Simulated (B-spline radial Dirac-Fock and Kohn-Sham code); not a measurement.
Model: ΔSCF Dirac-Fock with Breit, self-energy and vacuum polarisation, finite nucleus, configuration average. Program: a radial B-spline solver. Free atoms and ions in their tabulated ground configurations, energies from the vacuum level.

Q: Order these levels by binding energy, lowest first.
A. Lu²⁺ 2p3/2
B. Yb⁺ 2s
C. Cm 2p3/2
D. Rn³⁺ 2p3/2
E. Pm 2s
F. Fm²⁺ 3s

A: F (7234.3 eV), E (7437.5 eV), A (9271.4 eV), B (10501.5 eV), D (14651.4 eV), C (18978.4 eV).

Q: Order these levels by binding energy, lowest first.
A. Pa⁺ 5p3/2
B. S²⁺ 2s
C. Si⁶⁺ 2s
D. Tl⁶⁺ 5p1/2
E. Xe⁴⁺ 4p3/2
F. Gd²⁺ 4s

A: D (186.3 eV), E (205.7 eV), A (211.3 eV), B (266.2 eV), C (293.5 eV), F (415.2 eV).

Q: Order these levels by binding energy, lowest first.
A. Er 5s
B. Sc⁴⁺ 3p
C. Te⁴⁺ 4d3/2
D. Ds⁵⁺ 6p3/2
E. At⁵⁺ 6s
F. Zr³⁺ 4p3/2

A: A (60.11 eV), F (65.48 eV), E (71.84 eV), B (91.75 eV), C (94.56 eV), D (114.4 eV).

Values without a named source are computed, but for edge energies of neutral atoms, which are taken from tables.
